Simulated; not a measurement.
Input (RI-MP2/def2-TZVPPD):
A basis named .json is the Basis Set Exchange file of that set.

Input:
```yaml
crystal:
  periodic: [false, false, false]
  atoms:
    - {symbol: Na, position_ang: [-0.00000000, -0.00000000, -2.00393820]}
    - {symbol: Na, position_ang: [0.00000000, 0.00000000, 2.00393820]}
basis:
  gaussian:
    orbitals: def2-TZVPPD.json
    fitting: {mean_field: def2-universal-jkfit, correlation: def2-TZVPPD-RIFIT.json}
magnetization: {spin_polarized: false}
correlation: {method: mp2, electrons: outside_noble_gas}
```

Output:

```
Functional definition: HF
integrals: 0.01 GiB planned
224 factors; integrals over basis functions are off by at most 3.8e-1 eV
216 factors; integrals over basis functions are off by at most 1.1e0 eV
mean field: 0.08 GiB planned
mean field evaluation 1: about -8808.1663 eV, gradient 2.3e0 eV
mean field evaluation 2: about -8808.1908 eV, gradient 5.9e-1 eV
mean field evaluation 4: about -8808.1946 eV, gradient 6.7e-4 eV
mean field -8808.19459899 eV, -323.6951811043 hartree, gradient 7.9e-7 eV, S^2 0.000000; 0 other end points of the search recorded, 0 dependent functions left out; unrestricted orbitals would lower it
mean field evaluation 8: about -8808.4810 eV, gradient 1.1e0 eV
10 core orbitals not correlated
reference -8808.19459899 eV, -323.6951811043 hartree; 1, 1 occupied and 59, 59 virtual orbitals, 216 factors
second order -0.47852339 eV of doubles, -0.00000000 eV of singles
Total energy: -8808.67312238 eV, -323.7127665145 hartree
```

This state (charge 0, singlet) is run at the B3LYP-D3(BJ)/def2-TZVP relaxed geometry of the species with charge 1 and multiplicity 2, a bond longer than the measured one of either Na2+ or Na2.
